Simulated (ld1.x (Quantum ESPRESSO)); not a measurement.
Plane-wave convergence, TM semilocal potential for thorium

- Element: Th
- Generator: ld1.x (Quantum ESPRESSO) 7.5
- Type: norm-conserving Troullier–Martins (semilocal form)
- Functional: revPBE
- Relativity: scalar-relativistic
- Frozen core: [Rn]
- Valence charge: 4
- Reference configuration: 5f0 6d2 7s2 7p0
- Partial waves: 7s (bound): rc 2.75 bohr; 7p (bound, empty): rc 3.15 bohr; 5f (bound, empty): rc 1.90 bohr; 6d (bound): rc 3.45 bohr
- Local potential: the d channel
- Core correction: a·sin(br)/r model core, default radius (core density twice the valence density)

The pseudo-atom Hamiltonian at the reference potential is diagonalised in spherical Bessel functions j_l(qr) that vanish at 20 bohr, with q² up to the cutoff. All-electron valence levels (Ry): 7s -0.3209, 7p -0.0898, 5f -0.2771, 6d -0.2240.

**Question.** How do the lowest levels (Ry) of each channel move with the cutoff, and are there ghosts?

**Answer.**

```csv
cutoff (Ry),s #1,s #2,p #1,f #1,d #1,d #2,Σ f·Δε (mRy)
8,-0.3136,-0.0058,-0.0841,0.0827,-0.2213,0.0421,20.1
10,-0.3187,-0.0073,-0.0856,0.0827,-0.2237,0.0419,5.2
15,-0.3195,-0.0077,-0.0862,0.0825,-0.2240,0.0419,2.9
18,-0.3200,-0.0077,-0.0863,0.0824,-0.2240,0.0419,1.8
21,-0.3201,-0.0077,-0.0870,0.0822,-0.2240,0.0419,1.6
25,-0.3201,-0.0078,-0.0887,0.0815,-0.2240,0.0419,1.5
35,-0.3206,-0.0078,-0.0897,-0.0285,-0.2240,0.0419,0.5
40,-0.3207,-0.0078,-0.0897,-0.1009,-0.2240,0.0419,0.4
400,-0.3209,-0.0079,-0.0897,-0.2771,-0.2240,0.0419,0.0
```

Result: no extra level below or beside the all-electron valence levels (s, p, f, d tested); the semilocal form is local in each channel, so this says nothing of the separable form that plane-wave codes build from it; 10 mRy is reached at 10 Ry and 1 mRy at 30 Ry.

The cutoffs count occupied waves only; the empty 5f level needs 70 Ry at the loose tolerance. Its largest configuration-test error is -330 meV.

The calculation behind this took 2.6 s (wall time) on one thread (processor not recorded).
